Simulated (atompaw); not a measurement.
# Pseudopotential generation for gallium: PAW (atompaw), PBE, scalar-relativistic.

- Element: gallium
- Generator: atompaw 4.2.0.5
- Type: PAW
- Functional: PBE
- Relativity: scalar-relativistic
- Frozen core: [Ne]
- Valence charge: 21
- Reference configuration: 3s2 3p6 3d10 4s2 4p0.5 (charge +0.5)
- Partial waves: 3s (bound): rc 0.70 bohr; 4s (bound): rc 1.15 bohr; 3p (bound): rc 0.90 bohr; 4p (bound): rc 1.15 bohr; 3d (bound): rc 0.70 bohr; 3d channel at -1.35 Ry: rc 0.70 bohr
- Local potential: vpsmatchnc scheme with l = 3 at 0 Ry, radius 0.75 bohr
- Core correction: smooth core density matched at 1.10 bohr
- Augmentation charge: sinc compensation charge, radius 1.10 bohr; PAW radius 1.15 bohr; waves and projectors: custom polynom vanderbiltortho

All-electron outer shells of the reference configuration (PBE, scalar-relativistic, ld1.x):

| shell | level (eV) | outermost node (bohr) | outermost maximum (bohr) |
| --- | --- | --- | --- |
| 2p | -1102.67 | – | 0.15 |
| 3s | -151.96 | 0.27 | 0.56 |
| 3p | -102.70 | 0.24 | 0.56 |
| 3d | -22.99 | – | 0.53 |
| 4s | -12.43 | 0.81 | 1.87 |
| 4p | -5.62 | 0.87 | 2.41 |

**Question.** Estimate the cutoffs (Ry, on a coarse ladder) from which the occupation-weighted sum of valence levels, in a spherical-Bessel basis at the reference potential, stays within 10 and 1 mRy of its value at 400 Ry.

**Answer.** 300 Ry and over 300 Ry.

**Question.** What does a ghost test show?

**Answer.** No extra level below or beside the all-electron valence levels (s, p, d, f tested).

**Question.** Is the overlap operator S = 1 + Σ q|β⟩⟨β| positive definite (Bessel basis up to 400 Ry)?

**Answer.** Yes: its lowest eigenvalue is 0.60 (p channel).

**Question.** Which valence shell sets the plane-wave cutoff?

**Answer.** 3d: its level needs 300 Ry to come within 1 mRy, against 180 Ry for 3s.

Run time: the atompaw run behind this took 4.5 s of wall time on one thread (processor not recorded).
